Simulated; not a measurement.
CClF2, charge +1, singlet, geometry from GFN2-xTB (a state made from the parent by changing its charge).

Input for the program:
Input:
```yaml
crystal:
  periodic: [false, false, false]
  atoms:
    - {symbol: F, position_ang: [-1.13330522, -0.97686171, 0.02942727]}
    - {symbol: C, position_ang: [-0.35818438, 0.02660437, 0.00008232]}
    - {symbol: F, position_ang: [-0.97656473, 1.13357362, -0.02894239]}
    - {symbol: Cl, position_ang: [1.24340799, -0.09235491, -0.00028575]}
basis:
  gaussian:
    orbitals: 6-31G__.json
total_charge: 1
magnetization: {spin_polarized: false}
correlation: {method: ccsd_t}
```
The basis file holds 6-31G** in the JSON format of the Basis Set Exchange.

### Question
What coupled-cluster correlation energy (without the perturbative part) does CCSD(T)/6-31G** run with an electronic-structure code give?

### Answer
-0.6059 Eh

### Question
Predict the T1 diagnostic from CCSD(T)/6-31G**.

### Answer
0.018
